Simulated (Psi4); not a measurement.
F2Zn (SMILES [F][Zn][F]), singlet, geometry from GFN2-xTB (such geometries of metal compounds can be far from the true shape); M06/cc-pVDZ run with Psi4 1.11.

A correct input:

Psi4 was given this input:
```
memory 2 GB

molecule {
0 1
  Zn    0.11178456    0.21961568    0.22606771
  F    -0.39394830    0.70092960   -1.31061117
  F     0.02133311   -1.43298187    0.55705213
}

set basis cc-pvdz

energy('m06')
print_variables()
```

It converges to -1979.03430 Eh.

Edit:
```diff
 set basis cc-pvdz
+set scf_type ri
```

### Question
What happens when this is run?

### Answer
scf_type has a value that isn't offered. The program stops before any SCF cycle: `Fatal Error: RI is not a valid choice`.

Edit:
```diff
 0 1
-  Zn    0.11178456    0.21961568    0.22606771
+Zn    0,11178456    0.21961568    0.22606771
```

### Question
What happens when this is run?

### Answer
A coordinate of atom 1 has a decimal comma. The program stops before any SCF cycle: `qcelemental.exceptions.MoleculeFormatError: Unprocessable Molecule remnants under [psi4, xyz, xyz+, psi4+]:`.

Edit:
```diff
-set basis cc-pvdz
+set basis cc-pvvdz
```

### Question
Predict the outcome of the edited job.

### Answer
The basis name is misspelt as cc-pvvdz. The program stops before any SCF cycle: `psi4.driver.qcdb.exceptions.BasisSetNotFound: BasisSet::construct: Unable to find a basis set for atom 1 for key BASIS among:`.

Edit:
```diff
-memory 2 GB
+memory 20 MB
```

### Question
Predict the outcome of the edited job.

### Answer
The memory is far too small. The program stops before any SCF cycle: `psi4.driver.p4util.exceptions.ValidationError: set_memory(): Requested 19.1 MiB (20.0 MB); minimum 250 MiB (263 MB). Please, sir, I want some more.`.
